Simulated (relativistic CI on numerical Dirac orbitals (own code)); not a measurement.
Mc15+: what numerical and physical settings do to a radial Dirac CI calculation

Reference input:

```
atom Mc  Z=115  charge=15  electrons=100
nucleus A=290  rms_radius_fm=6.1036
hamiltonian dirac-coulomb  breit=on  qed=on  c_scale=1
orbitals kli  potential=per-configuration
slater_scale 1
correlation none
mixing on
grid step=0.0125 r_max=16.2
scf mixing=0.4 start=green max_iterations=150 tolerance=2e-08 node_fill=0.05
configurations
  [Rn] 5f14
  [Xe] 4f14 5d10 5f14 6s2 6p5 6d
  [Xe] 4f14 5d10 5f14 6s2 6p4 6d2
end
```

Computed lowest total energy -50735.14038 Ha, first excitation 477648.4 cm⁻¹, 36 SCF steps. Runs with settings changed; * marks those that are bad on purpose (the QED terms keep the true α when c is scaled):

```
                                                       Changed        Outcome  Lowest level   ΔE (Ha)  First excitation (cm⁻¹)  SCF steps                                                                                                             Message
                                  start potential thomas-fermi      converged      6p6 1S_0  2.72e-09                 477648.4         33                                                                                                                    
                                            speed of light × 2      converged      6p6 1S_0      5980                 462930.2         36                                                                                                                    
grid step 0.04, end of the grid at 24.3 bohr, Slater scale 0.5      converged      6p6 1S_0    0.0516                 479987.4         36                                                                                                                    
                                                 QED terms off      converged      6p6 1S_0     -62.7                 478559.8         36                                                                                                                    
                                 end of the grid at 1.3 bohr *  not converged                                                          50  SCF of 1s2 2s2 2p6 3s2 3p6 3d10 4s2 4p6 4d10 4f14 5s2 5p6 5d10 5f14 6s2 6p6 stopped: an orbital could not be found
                                  nuclear radius 610.3573 fm *      converged      6p6 1S_0     11600                 434787.2         36
```
